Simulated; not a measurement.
Task: Ionisation of neutral hassium, [Rn] 5f14 6d6 7s2, to [Rn] 5f14 6d5 7s2 as the strength of local exchange is varied. Method: Dirac Kohn-Sham, Slater X-alpha exchange (alpha = 2/3 is LDA exchange), no correlation, spin-unpolarised, spherical densities, point nucleus; open shells fill j = l - 1/2 first; computed with a radial shooting solver on a logarithmic mesh with Libxc functionals.

alpha  E(Hs) (hartree)  exchange (hartree)  IE (eV)  -e of the level emptied (eV)  <r> of it (bohr)
0.667      -42932.4220           -621.8741    7.366                 3.199 (6d5/2)             2.245
0.679      -42943.6116           -633.2360    7.499                 3.311 (6d5/2)             2.235
0.853      -43106.2069           -798.6714    9.537                 5.062 (6d5/2)             2.115
0.919      -43168.0496           -861.7592   10.363                 5.787 (6d5/2)             2.076
x          -43066.9007           -758.6210    9.027                 4.618 (6d5/2)             2.142

Which alpha was used in the last row?

Result: alpha = 0.811. NIST Atomic Spectra Database: 7.6 +/- 0.5 eV (semi-empirical). The Delta-SCF value meets it near alpha = 0.69. Spin polarisation and multiplet splitting are left out, so open shells lie too high by an amount that depends on their filling.

Beside tabulated values, note that spin-unpolarised runs miss the spin-polarisation part of the exchange energy of open shells.

Cost: 10 timed runs behind this took 0.24 to 0.26 s of wall time each (median 0.25 s), on one thread (processor not recorded).
